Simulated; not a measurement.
Reaction (substitution at a C–Se bond): `B[Se]C=C` + `CCCCO` → `C=COCCCC` + `B[SeH]`

Computed with an electronic-structure code on PBE0-D4/def2-TZVP structures; ΔE is electronic, products minus reactants. CBS: MP2 limit from def2 TZ/QZ plus the TZ coupled-cluster correction, frozen cores. For Se outer-core shells are correlated without core-valence functions, which leaves a few kJ/mol of doubt a bond. Scalar relativity is left out up to krypton. One conformer a species, not always the lowest.

```json
{"species": "`B[Se]C=C`", "CCSD(T)/CBS(def2) energy (Eh)": "-2504.59221"}
{"species": "`CCCCO`", "CCSD(T)/CBS(def2) energy (Eh)": "-233.40428"}
{"species": "`C=COCCCC`", "CCSD(T)/CBS(def2) energy (Eh)": "-310.68703"}
{"species": "`B[SeH]`", "CCSD(T)/CBS(def2) energy (Eh)": "-2427.30556"}
```

**Question.** Work out ΔE.

**Answer.** ΔE = (-310.68703) + (-2427.30556) − (-2504.59221) − (-233.40428) = 0.00390 Eh = +0.11 eV.

Largest T1 diagnostic among the species: 0.013.

In def2-TZVPP, CCSD(T) changes the Hartree–Fock value by +0.07 eV (the triples alone add +0.01 eV) and MP2 changes it by +0.12 eV.

Wall times of runs on species here: PBE0-D4/def2-TZVP vibrational analysis (3 runs), 31 s to 3.7 min each. They ran on 2 to 4 threads of Arm Neoverse V1 or Arm Neoverse V2 (where recorded). Some shared hosts; development build.
